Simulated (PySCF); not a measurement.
A species of formula C4H14InN has this rotational fingerprint, computed with PBE0-D3(BJ)/def2-SVP geometry optimisation, gas phase, def2 core potentials past Kr in PySCF 2.14.0:

* Rotational constants: A = 2125, B = 1400, C = 1385 MHz
* Dipole components: |μa| = 3.77 D, |μb| = 0.21 D, |μc| = 1.99 D
* Inertial defect: -233.90 u·Å²
* κ: -0.96

Problem. Which structure is it? (One computed conformer of each.)
A. In(NH2tBu)H3, `[H][In]([H])([H])<-[NH2]C(C)(C)C`
B. In(NH2Me)Me3, `C[NH2]->[In]([CH3])([CH3])[CH3]`

Solution. B. It is C[NH2]->[In]([CH3])([CH3])[CH3]. The candidates at the same level (rigid rotor, commonest isotopes):

| SMILES | A (MHz) | B (MHz) | C (MHz) | μa (D) | μb (D) | μc (D) | Δ (u·Å²) | point group | rotor |
| --- | --- | --- | --- | --- | --- | --- | --- | --- | --- |
| C[NH2]->[In]([CH3])([CH3])[CH3] | 2125 | 1400 | 1385 | 3.77 | 0.21 | 1.99 | -233.90 | near Cs | – |
| [H][In]([H])([H])<-[NH2]C(C)(C)C | 4158 | 774.7 | 773.4 | 4.93 | 0.03 | 1.27 | -120.44 | near Cs | – |

`[H][In]([H])([H])<-[NH2]C(C)(C)C` has A 96 % too high. No structure here is proved a minimum.

Of two timed runs behind this (PBE0-D3(BJ)/def2-SVP geometry optimisation; inputs of 20 atoms), the shorter took 99 s of wall time and the longer 1.8 min, on one thread of Arm Neoverse V1 or Arm Neoverse V2. The hosts were shared with other jobs, which can slow a run.
